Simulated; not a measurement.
Cf3+, configuration [Rn] 5f(up 6.5, down 2.5) (fractional occupations, a model configuration).

Calculated with a radial shooting solver on a logarithmic mesh with Libxc functionals: scalar-relativistic Kohn-Sham, LDA (Slater exchange, Perdew-Wang correlation), spin-polarised, spherical densities, finite nucleus; Fermi nuclear charge, rms radius 5.84 fm (estimated from 0.836 A^(1/3) + 0.57 fm).

Energy parts (eV):
part                       energy
total                  -895132.38
kinetic                1081637.96
electron-nucleus      -2290370.85
Hartree                 327567.55
exchange-correlation    -13967.04

Orbitals (lengths in bohr, moments of r in powers of bohr; r(90%) holds 90 % of the orbital's charge):
| orbital | occ. | eigenvalue (eV) | <r^2> | r(90%) | <1/r> | <r> |
|---|---|---|---|---|---|---|
| 1s up | 1 | -135418.1 | 0.0002182 | 0.0231 | 137.9 | 0.01241 |
| 1s down | 1 | -135418.1 | 0.0002182 | 0.0231 | 137.9 | 0.01241 |
| 2s up | 1 | -25980.10 | 0.003231 | 0.0815 | 32.56 | 0.05202 |
| 2s down | 1 | -25980.07 | 0.003231 | 0.0815 | 32.56 | 0.05202 |
| 2p up | 3 | -21093.40 | 0.002993 | 0.0809 | 26.20 | 0.04936 |
| 2p down | 3 | -21093.37 | 0.002993 | 0.0809 | 26.20 | 0.04936 |
| 3s up | 1 | -6712.690 | 0.02072 | 0.198 | 11.93 | 0.1344 |
| 3s down | 1 | -6712.164 | 0.02072 | 0.198 | 11.93 | 0.1344 |
| 3p up | 3 | -5375.796 | 0.02280 | 0.210 | 10.16 | 0.1401 |
| 3p down | 3 | -5375.247 | 0.02280 | 0.210 | 10.16 | 0.1401 |
| 3d up | 5 | -4323.043 | 0.01909 | 0.198 | 9.354 | 0.1279 |
| 3d down | 5 | -4322.595 | 0.01909 | 0.198 | 9.354 | 0.1278 |
| 4s up | 1 | -1792.584 | 0.09432 | 0.413 | 5.228 | 0.2891 |
| 4s down | 1 | -1792.197 | 0.09432 | 0.413 | 5.227 | 0.2891 |
| 4p up | 3 | -1356.806 | 0.1121 | 0.453 | 4.518 | 0.3142 |
| 4p down | 3 | -1356.446 | 0.1120 | 0.453 | 4.518 | 0.3142 |
| 4d up | 5 | -956.3857 | 0.1213 | 0.479 | 4.079 | 0.3249 |
| 4d down | 5 | -955.9880 | 0.1213 | 0.479 | 4.079 | 0.3248 |
| 4f up | 7 | -546.0471 | 0.1159 | 0.485 | 3.741 | 0.3157 |
| 4f down | 7 | -545.4945 | 0.1159 | 0.485 | 3.742 | 0.3156 |
| 5s up | 1 | -432.4305 | 0.3881 | 0.830 | 2.411 | 0.5892 |
| 5s down | 1 | -430.7699 | 0.3872 | 0.829 | 2.415 | 0.5885 |
| 5p up | 3 | -293.1959 | 0.4990 | 0.947 | 2.057 | 0.6668 |
| 5p down | 3 | -291.1512 | 0.4977 | 0.946 | 2.061 | 0.6659 |
| 5d up | 5 | -157.4337 | 0.6766 | 1.12 | 1.725 | 0.7720 |
| 5d down | 5 | -155.1036 | 0.6754 | 1.12 | 1.728 | 0.7712 |
| 5f up | 6.5 | -34.1051 | 1.505 | 1.77 | 1.184 | 1.117 |
| 5f down | 2.5 | -31.8811 | 1.560 | 1.81 | 1.173 | 1.134 |
| 6s up | 1 | -85.8354 | 1.839 | 1.82 | 1.034 | 1.284 |
| 6s down | 1 | -83.8124 | 1.860 | 1.83 | 1.027 | 1.291 |
| 6p up | 3 | -52.3949 | 2.836 | 2.29 | 0.8128 | 1.590 |
| 6p down | 3 | -50.9311 | 2.895 | 2.31 | 0.8031 | 1.606 |

The highest occupied level is 5f down at -31.881 eV. The spin density at the nucleus is -13.72 e/bohr^3 (1s 0.01, 2s -3.28, 3s -13.95, 4s 9.97, 5s -51.06, 6s 44.60). Summed over all electrons, <r^2> = 49.19 bohr^2, which gives a Langevin (diamagnetic) susceptibility term of -39 x 10^-6 cm^3/mol. The density falls to 0.001 e/bohr^3 at r = 3.37 bohr. The electron density at the nucleus is 1.144e+07 e/bohr^3 (large components only).

The calculation behind this took 0.42 s (wall time) on one thread (processor not recorded).
